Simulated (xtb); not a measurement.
Input for xtb (N-methylmethanimine in its triplet state, an excited state; the ground state is a closed-shell singlet):
```
$ xtb mol.xyz --gfn 2 --uhf 2 --alpb methanol --json

# file mol.xyz
8

C      1.18220412    -0.18704546     0.00761715
N     -0.13698691     0.02812507     0.44949271
C     -1.19713933     0.18377426    -0.35550450
H      1.53745989     0.64718989    -0.61480816
H      1.83221410    -0.29239572     0.87664903
H      1.25623146    -1.08844880    -0.61795110
H     -1.93125172    -0.61564286    -0.33659213
H     -1.64613406     1.17204923    -0.36642255
```

Question: Predict the dipole moment from GFN2-xTB with ALPB(methanol) in xtb.

Answer: 1.39 D

Question: What is the computed partial charges in atom order (GFN2-xTB with ALPB(methanol))?

Answer: C1 -0.03, N2 -0.20, C3 -0.10, H4 0.08, H5 0.06, H6 0.08, H7 0.05, H8 0.05

Question: What is the computed total energy (GFN2-xTB with ALPB(methanol))?

Answer: -9.5971 Eh
